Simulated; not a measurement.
Reactions of CH9BSSi2, SMILES `BCS[SiH2][SiH3]`.

Gas-phase electronic energies from the program, PBE0-D4/def2-TZVP geometries. CCSD(T)/CBS adds triple-zeta CCSD(T) − MP2 to the extrapolated MP2 energy (def2 sets, frozen cores). This one scheme is used for every species, atoms too. For atomizations the MP2-based limit and the directly extrapolated one differ by several kJ/mol either way, and by 10 to 25 for some Ge, Se and Sn compounds, so smaller differences from it don't rank the levels. Open shells (•) are unrestricted, without spin–orbit coupling. Spin–orbit coupling would lower the free atoms: a little for B, C, S, Si. def2 core potentials past Kr. For Sn outer-core shells are correlated without core-valence functions, so the limit isn't a true one: a few kJ/mol of doubt a bond, and 10 to 20 or more in all where bonds break to atoms. Scalar relativity is left out up to krypton. Each species was taken in one conformer, which may not be the lowest. Close contacts that the SMILES don't draw, and that count in the energies: S···B 2.11 Å in `BCS[SiH](F)Cl`.

| reaction | HF/CBS(def2) (kJ/mol) | CCSD(T)/CBS(def2) (kJ/mol) |
| --- | --- | --- |
| `BCS[SiH2][SiH3]` + `[CH3][SnH3]` → `[BH2][SnH2][CH3]` + `CS[SiH2][SiH3]` | 17 | 14 |
| `BCS[SiH2][SiH3]` + `BNC=C` → `BN(C=C)[SiH2][SiH3]` + `BCS` | 34 | 31 |
| `BCS[SiH2][SiH3]` → B• + C• + 9 H• + S• + 2 Si• | 3455 | 4514 |
| `BCS[SiH2][SiH3]` + `C=C(C)[SiH2][SiH3]` → `C=C([SiH3])[SiH2][SiH3]` + `BCS[SiH2]C` | -42 | -38 |
| `BCS[SiH2][SiH3]` + CH₃OH → `CO[SiH2][SiH3]` + `BCS` | -44 | -21 |
| `BCS[SiH2][SiH3]` + `N[SiH]1CN1` → `BN[SiH]1CN1` + `CS[SiH2][SiH3]` | -136 | -135 |
| `BCS[SiH2][SiH3]` + `C[NH][ZnH]` → `B[N](C)[ZnH]` + `CS[SiH2][SiH3]` | -157 | -161 |
| `BCS[SiH2][SiH3]` + `[CH3][AlH2]` → `[AlH2][CH2][SiH2][SiH3]` + `BCS` | 61 | 45 |
| `BCS[SiH2][SiH3]` + `BC[SiH](F)Cl` → `BC[SiH2][SiH3]` + `BCS[SiH](F)Cl` | 30 | -21 |
| `BCS[SiH2][SiH3]` + disilane → `BC[SiH2][SiH3]` + `[SiH3][SiH2]S` | -59 | -67 |

Largest T1 diagnostic: 0.016, for `B[N](C)[ZnH]`.

Wall-clock times of runs on species here (6 to 16 atoms): PBE0-D4/def2-TZVP relaxation (23 runs), 4.3 to 82 s each on 2 to 4 threads, plus one NVIDIA H100 GPU for 2 of the runs; PBE0-D4/def2-TZVP vibrational analysis (19 runs), 20 s to 4.9 min each on 2 to 4 threads, plus one NVIDIA H100 GPU for one of the runs. They ran on various AMD EPYC, Arm Neoverse and Intel Xeon processors (where recorded). Some hosts and some GPUs were shared with other jobs. The program was a development build.
